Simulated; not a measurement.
A nudged elastic band was laid between two geometries of CH6BNOSi (11 atoms, charge 0, multiplicity 1).

Level of theory: RKS r2SCAN-D4/def2-SVP.

```json
{
 "movable images": "9",
 "climbing image": "yes",
 "spring": "5.0 eV/Å²",
 "optimiser": "quadratic models (default)",
 "start path": "IDPP",
 "force threshold": "0.03 eV/Å",
 "iteration limit": "60",
 "end points": "relaxed"
}
```

Initial state:

```xyz
11
Properties=species:S:1:pos:R:3
C -1.333 -1.743 0.459
B -0.351 -0.538 0.460
O 0.906 -0.377 0.912
Si 0.423 1.195 0.163
N 1.284 1.709 -1.223
H -2.278 -1.475 0.961
H -0.898 -2.623 0.959
H -1.604 -2.018 -0.574
H 0.618 2.244 1.199
H 2.094 2.318 -1.172
H 1.204 1.250 -2.123
```

Final state:

```xyz
11
Properties=species:S:1:pos:R:3
C -1.335 -1.742 0.457
B -0.353 -0.537 0.459
O 0.901 -0.373 0.917
Si 0.420 1.197 0.160
N 1.290 1.708 -1.222
H -2.277 -1.475 0.965
H -0.898 -2.624 0.953
H -1.612 -2.014 -0.575
H 0.609 2.248 1.194
H 1.219 1.242 -2.120
H 2.102 2.314 -1.166
```

(1) Which bonds break or form, and what moves?

(2) What energy profile does the band end with?

(3) What is the geometry of the highest image?

(4) What are the harmonic wavenumbers there?

The band took 10 iterations and about 5 core-minutes.

Results:

(1) No bond is made or broken. The dihedral O3–Si4–N5–H10 goes from -93 to 70°. The two ends are copies of one structure, up to a mirror image or an exchange of like atoms.

(2) It converged. The highest image is number 5 of 0 to 10, 6.2 kcal/mol above the ends, which have the same energy within 2 meV. A vibrational analysis at the climbing image gives one clearly imaginary mode, 295i cm⁻¹: a first-order saddle point.

```csv
image,path coordinate (Å),energy (kcal/mol),dihedral O3–Si4–N5–H10 (°)
0,0.00,0.0,-93
1,0.35,0.6,-73
2,0.70,2.1,-54
3,1.05,4.1,-34
4,1.40,5.7,-14
5,1.75,6.2,5
6,2.19,5.5,27
7,2.63,3.8,46
8,3.08,2.0,60
9,3.52,0.4,64
10,3.96,0.0,70
```

(3) 
```xyz
11
Properties=species:S:1:pos:R:3
C -1.058 -1.848 0.546
B -0.321 -0.483 0.460
O 0.892 -0.079 0.897
Si 0.192 1.336 0.076
N 1.243 1.840 -1.213
H -2.033 -1.730 1.047
H -0.465 -2.602 1.088
H -1.280 -2.228 -0.465
H 0.031 2.436 1.068
H 2.046 1.234 -1.375
H 0.819 2.068 -2.109
```

(4) 295i, 68, 138, 234, 260, 361, 432, 504, 586, 686, 794, 823, 827, 856, 875, 1069, 1278, 1407, 1422, 1458, 1539, 2221, 3030, 3127, 3138, 3550, 3646 cm⁻¹.

Run time: 2.8 min on 2 threads of AMD EPYC 9R14 (Zen 4), with other jobs on the host, peak memory 0.17 GiB.
